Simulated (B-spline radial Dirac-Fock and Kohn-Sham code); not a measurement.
**Compton profile of Mt¹⁰³⁺**

System: Mt¹⁰³⁺, configuration [He] 2s2 2p2 (predicted ground configuration).

Input file task.json (cfg lists n, l and occupation; rrms is the nuclear radius in fm):

```json
{"items": [{
  "Z": 109,
  "q": 103,
  "cfg": [[1, 0, 2], [2, 0, 2], [2, 1, 2]],
  "A": 277,
  "rrms": 6.0196,
  "do": ["scatter"],
  "s": [0.0, 0.05, 0.1, 0.15, 0.2, 0.25, 0.3, 0.35, 0.4, 0.45, 0.5, 0.6, 0.7, 0.8, 0.9, 1.0, 1.1, 1.2, 1.4, 1.6, 1.8, 2.0, 2.5, 3.0, 3.5, 4.0, 5.0, 6.0],
  "pz": [0, 0.1, 0.2, 0.3, 0.4, 0.5, 0.6, 0.8, 1.0, 1.2, 1.4, 1.6, 1.8, 2.0, 2.5, 3.0, 4.0, 5.0, 7.0, 10.0, 15.0, 20.0, 30.0, 40.0, 60.0, 100.0],
  "hv_scatter": [1000, 2000, 5000, 17479.3, 20000, 100000, 500000, 1000000]
}]}
```

Run with: `python xray_run.py task.json out`

The computed values come from a B-spline atomic structure program: the impulse approximation on Dirac-Fock orbitals of the configuration average with a finite nucleus. pz is in atomic units of momentum; subshell profiles are per electron, for a selection of subshells; open shells are spread over both j values by their weights.

```tsv
pz	J total	J 1s1/2	J 2s1/2	J 2p3/2
0	0.07208	0.00547	0.0196	0.0119
1.6	0.07191	0.00547	0.0195	0.0119
1.8	0.07186	0.00547	0.0195	0.0119
2	0.07181	0.00547	0.0194	0.0119
2.5	0.07167	0.00547	0.0194	0.0119
3	0.07149	0.00546	0.0193	0.0119
4	0.07103	0.00546	0.0191	0.0119
5	0.07045	0.00545	0.0188	0.0119
7	0.06892	0.00543	0.0181	0.0119
10	0.06583	0.00538	0.0166	0.0118
15	0.05901	0.00528	0.0136	0.0115
20	0.05102	0.00513	0.0104	0.0107
30	0.03540	0.00475	0.00499	0.00822
40	0.02377	0.00429	0.00202	0.00544
60	0.01214	0.00330	0.000518	0.00189
100	0.005044	0.00173	0.000417	0.000216
```

J(0) = 0.07208. The 2s1/2 subshell gives the largest part, 54 %.

Mean momentum ⟨p⟩ by subshell (a.u.): 1s1/2 164, 2s1/2 59.4, 2p1/2 75.4, 2p3/2 52.6.
